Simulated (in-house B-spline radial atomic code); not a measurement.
# PBE hybrid excitations of Fl III (Fl2+)

Method: PBE hybrid with 0.1 exact exchange. Computed with an all-electron radial atomic-structure program (B-spline basis): linear response of the closed shell [Rn] 5f14 6d10 7s2 with the functional's adiabatic kernel; scalar-relativistic (spin-free one-electron X2C), finite nucleus, no spin-orbit coupling, no double excitations, S, P, D and F terms only; shells from n = 5 respond. Only terms of natural parity with L up to 3 were computed.

The configuration is carried over from the isoelectronic series.

Spin-orbit coupling is strong here, so these LS terms don't match observed levels.

Command:
```bash
python run_td.py task.json out
```
Settings (radii: box in bohr, nucleus in fm):
```
Z                        114
electrons                112
configuration            [Rn] 5f14 6d10 7s2
hamiltonian              x2c
method                   pbeh
box_radius               29.48
exact_exchange_fraction  0.1
rms_radius               6.10357
intervals                72
```

Cost of the run: 4 s on 1 thread of Intel(R) Xeon(R) Platinum 8488C (Sapphire Rapids), on a shared host.

The lowest states, in the order of their Tamm-Dancoff energies; the method's threshold (minus the highest occupied level) is 30.81 eV. Labels give the largest channel, * marks a mixed state, and oscillator strengths are full-response dipole values. Semilocal kernels can invert the small singlet-triplet splittings of Rydberg terms. Energies in eV:

```
     state  full response  Tamm-Dancoff  oscillator strength
7s → 7p 3P         13.128        13.205                    -
7s → 7p 1P         14.815        14.935                0.699
6d → 7p 3P         16.001        16.030                    -
6d → 7p 3F         16.027        16.062                    -
6d → 7p 1F              ?             ?                    -
6d → 7p 1P         17.753        18.026                 1.85
7s → 8s 3S         20.761        20.765                    -
7s → 8s 1S         21.168        21.189                    -
7s → 7d 3D         22.868        22.873                    -
7s → 7d 1D         23.026        23.027                    -
6d → 8s 3D         23.520        23.522                    -
6d → 8s 1D              ?             ?                    -
7s → 8p 3P         24.182        24.189                    -
7s → 8p 1P         24.412        24.439                0.016
6d → 7d 3S         25.382        25.392                    -
6d → 7d 3D         25.653        25.656                    -
7s → 6f 3F         25.722        25.733                    -
6d → 7d 1D         25.803        25.811                    -
7s → 6f 1F         25.924        25.927                    -
7s → 9s 3S         26.063        26.063                    -
7s → 9s 1S         26.066        26.068                    -
6d → 8p 3P         26.840        26.849                    -
```

(1) Where does 6d → 8s 1D lie?

(2) Where does 6d → 7p 1F lie?

(3) How large is the singlet-triplet splitting of 7s → 7p (P terms) in Tamm-Dancoff?

(4) What polarisabilities and dispersion coefficient does the method give?

Answers

(1) At 23.660 eV in full response, 23.668 eV in Tamm-Dancoff.

(2) At 16.531 eV in full response, 16.534 eV in Tamm-Dancoff.

(3) 1.73 eV, from the unrounded values.

(4) Dipole 12.52 bohr³, quadrupole 38.36 bohr⁵, C6 115.6 hartree·bohr⁶ for two such species.
